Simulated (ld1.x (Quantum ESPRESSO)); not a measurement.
## PBE TM dataset for Se, scalar-relativistic all-electron reference.

ld1.x (Quantum ESPRESSO) 7.5 was run on this input:

```
&input
   title='Se', zed=34., rel=1, dft='PBE', iswitch=3,
   config='[Ar] 3d10 4s2 4p3 4f-2',
   nld=4, rlderiv=1.15, eminld=-18.0, emaxld=5.0, deld=0.04
 /
 &inputp
   pseudotype=2, tm=.true., lloc=-1, rcloc=0.80,
   nlcc=.true., new_core_ps=.true., rcore=0.30,
   file_pseudopw='Se.UPF', file_wfcaegen='ae.wfc', file_wfcncgen='nc.wfc', file_beta='beta', file_chi='chi'
 /
4
3S  1  0   2.00   0.00  0.55  0.55  0.0
3P  2  1   6.00   0.00  0.70  0.70  0.0
3D  3  2  10.00   0.00  1.05  1.05  0.0
4F  4  3  -2.00   0.05  0.95  0.95  0.0
 &test
   configts(1)='3s2 3p6 3d10 4s2 4p3'
 /
```

Command:

```bash
ld1.x < Se.in > Se.out
```

Output (shortened: banner, matrices, multipoles, cross overlaps and the repeated all-electron block are left out):

```
Program LD1 v.7.5
     --------------------------- All-electron run ----------------------------

     Se
     scalar relativistic calculation

     atomic number is 34.00
     dft =PBE   lsd =0 sic =0 latt =0  beta=0.20 tr2=1.0E-14
     Exchange-correlation= PBE
                           (   1   4   3   4   0   0   0)
     mesh =1211 r(mesh) =  99.34906 a.u. xmin = -7.00 dx = 0.01250
     1 Ry =  13.60569312 eV, c = 137.03599908

     n l     nl                  e(Ry)          e(Ha)          e(eV)
     1 0     1S 1( 2.00)      -919.8926      -459.9463    -12515.7760
     2 0     2S 1( 2.00)      -118.9025       -59.4513     -1617.7511
     2 1     2P 1( 6.00)      -104.6751       -52.3375     -1424.1767
     3 0     3S 1( 2.00)       -16.4649        -8.2324      -224.0162
     3 1     3P 1( 6.00)       -12.0157        -6.0078      -163.4816
     3 2     3D 1(10.00)        -4.6752        -2.3376       -63.6095
     4 0     4S 1( 2.00)        -1.9741        -0.9870       -26.8586
     4 1     4P 1( 3.00)        -1.1324        -0.5662       -15.4065

     final scf error:  6.1E-15 reached in  42 iterations

     Etot =   -4859.133820 Ry,   -2429.566910 Ha,  -66111.883602 eV

     Ekin =    4958.464064 Ry,    2479.232032 Ha,   67463.340421 eV
     Encl =  -11689.664758 Ry,   -5844.832379 Ha, -159045.991409 eV
     Eh   =    2047.085726 Ry,    1023.542863 Ha,   27852.020187 eV
     Exc  =    -175.018853 Ry,     -87.509426 Ha,   -2381.252802 eV

     normalization and overlap integrals

     s(1S/1S) =  1.000000  <r> =   0.0441  <r2> =    0.0026  r(max) =   0.0287
     s(2S/2S) =  1.000000  <r> =   0.1959  <r2> =    0.0453  r(max) =   0.1651
     s(2P/2P) =  1.000000  <r> =   0.1711  <r2> =    0.0359  r(max) =   0.1318
     s(3S/3S) =  1.000000  <r> =   0.5740  <r2> =    0.3793  r(max) =   0.5021
     s(3P/3P) =  1.000000  <r> =   0.5895  <r2> =    0.4077  r(max) =   0.5021
     s(3D/3D) =  1.000000  <r> =   0.6299  <r2> =    0.4961  r(max) =   0.4544
     s(4S/4S) =  1.000000  <r> =   1.7448  <r2> =    3.4774  r(max) =   1.4898
     s(4P/4P) =  1.000000  <r> =   2.1203  <r2> =    5.2098  r(max) =   1.7527

     ------------------------ End of All-electron run ------------------------

     --------------------- Generating NC pseudopotential ---------------------

      Generating local potential from pseudized AE potential:
      Matching radius rcloc =   0.8000

      Local pseudo, rcloc= 0.797 Estimated cut-off energy=    38.16 Ry

      Computing core charge for nlcc:

       r > 0.30 : true rho core
      Core charge pseudized with two Bessel functions
      Integrated core pseudo-charge :  11.57

      Wfc   3S  rcut= 0.548  Using Troullier-Martins method

      Wfc   3P  rcut= 0.704  Using Troullier-Martins method

      Wfc   3D  rcut= 1.050  Using Troullier-Martins method

      Wfc   4F  rcut= 0.950  Using Troullier-Martins method

     ------------------- End of pseudopotential generation -------------------

     Computing logarithmic derivative in   1.15305
     Computing logarithmic derivative in   1.15305
     Computing the partial wave expansion
     R is outside the sphere for l=    0 j= 0.00
     R is outside the sphere for l=    1 j= 0.00
     R is outside the sphere for l=    2 j= 0.00
     R is outside the sphere for l=    3 j= 0.00

     ---------------------- Testing the pseudopotential ----------------------

     Se
     scalar relativistic calculation

     atomic number is 34.00   valence charge is 24.00
     dft =PBE   lsd =0 sic =0 latt =0  beta=0.20 tr2=1.0E-14
     mesh =1211 r(mesh) =  99.34906 xmin = -7.00 dx = 0.01250

     n l     nl             e AE (Ry)        e PS (Ry)    De AE-PS (Ry)
     1 0     3S   1( 2.00)      -16.46489      -16.46583        0.00094
     2 1     3P   1( 6.00)      -12.01567      -12.01600        0.00033
     3 2     3D   1(10.00)       -4.67522       -4.67524        0.00003
     2 0     4S   1( 2.00)       -1.97407       -1.96751       -0.00656  !
     3 1     4P   1( 3.00)       -1.13236       -1.15029        0.01793  !

     eps = 6.8E-15  iter = 18

     Etot =   -4859.133820 Ry,   -2429.566910 Ha,  -66111.883602 eV
     Etotps =  -780.318369 Ry,    -390.159185 Ha,  -10616.772268 eV

     Ekin =     422.785947 Ry,     211.392974 Ha,    5752.295858 eV
     Encl =   -1595.790812 Ry,    -797.895406 Ha,  -21711.840073 eV
     Ehrt =     589.428920 Ry,     294.714460 Ha,    8019.589002 eV
     Ecxc =    -109.193158 Ry,     -54.596579 Ha,   -1485.648598 eV
     (Ecc =     -47.238936 Ry,     -23.619468 Ha,    -642.718462 eV)
     Epseu=     -87.549267 Ry,     -43.774633 Ha,   -1191.168456 eV

     ---------------------- End of pseudopotential test ----------------------
```

ld1.x takes every shell without a wave as core, so the model core holds the 4p, 4s electrons as well and exchange and correlation see them twice. This cancels in the reference configuration, but the file is broken for other ones, and its errors say nothing about a proper core correction.

Generation and configuration tests took about 2.2 s on one core of a shared server CPU.
